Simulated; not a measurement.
Reactions of BClFH4NSn (`N[BH][SnH]([F])[Cl]`).

Gas-phase electronic energies from the program, PBE0-D4/def2-TZVP geometries. CCSD(T)/CBS adds triple-zeta CCSD(T) − MP2 to the extrapolated MP2 energy (def2 sets, frozen cores). This one scheme is used for every species. Functionals use def2-TZVPP. def2 core potentials past Kr. For Ge, Sn outer-core shells are correlated without core-valence functions, which leaves a few kJ/mol of doubt a bond. Scalar relativity is left out up to krypton. Each species was taken in one conformer, which may not be the lowest.

```csv
reaction,ωB97M-V (kJ/mol),MP2/CBS(def2) (kJ/mol),r2SCAN-D4 (kJ/mol)
`N[BH][SnH]([F])[Cl]` + `[OH][GeH]([F])[SiH3]` → `N[BH][GeH]([OH])[F]` + `[F][SnH]([SiH3])[Cl]`,-4,-5,-5
`N[BH][SnH]([F])[Cl]` + `CC[SiH2][SiH3]` → `C[CH2][SnH]([F])[Cl]` + `NB[SiH2][SiH3]`,33,29,28
`N[BH][SnH]([F])[Cl]` + `NCCN` → `[NH2][SnH]([F])[Cl]` + `NBCCN`,-55,-61,-54
`N[BH][SnH]([F])[Cl]` + CH₃OH → `C[O][SnH]([F])[Cl]` + `BN`,-3,-8,-4
`N[BH][SnH]([F])[Cl]` + `CCC(C)Cl` → `CC(Cl)BN` + `C[CH2][SnH]([F])[Cl]`,3,0,3
`N[BH][SnH]([F])[Cl]` + `CCN(C)C` → `CC[N](C)[SnH]([F])[Cl]` + `CBN`,-49,-61,-51
`N[BH][SnH]([F])[Cl]` + CH₃NH₂ → `C[NH][SnH]([F])[Cl]` + `BN`,18,11,19
`N[BH][SnH]([F])[Cl]` + NH₃ → `[NH2][SnH]([F])[Cl]` + `BN`,16,15,19
`N[BH][SnH]([F])[Cl]` + `S[SiH2]Cl` → `[F][SnH]([SH])[Cl]` + `NB[SiH2]Cl`,38,41,36
`N[BH][SnH]([F])[Cl]` + `C#CSC` → `C[S][SnH]([F])[Cl]` + `C#CBN`,-120,-124,-118
```

(1) Give the CCSD(T)/CBS values in the same order. (Estimate.)

Largest T1 diagnostic: 0.014, for `NB[SiH2][SiH3]`.

Answers

(1) The program gave: -5, 26, -56, -6, 1, -56, 13, 16, 36, -124 kJ/mol.

Wall times of runs on species here (4 to 16 atoms): PBE0-D4/def2-TZVPP single point (27 runs), 0.46 to 9 s each on 2 to 4 threads, plus one NVIDIA H100 GPU for one of the runs; PBE0-D4/def2-TZVP vibrational analysis (23 runs), 7.5 s to 3.3 min each on 2 to 4 threads, plus one NVIDIA H100 GPU for 2 of the runs. They ran on various AMD EPYC, Arm Neoverse and Intel Xeon processors (where recorded). Some hosts and some GPUs were shared with other jobs. The program was a development build.
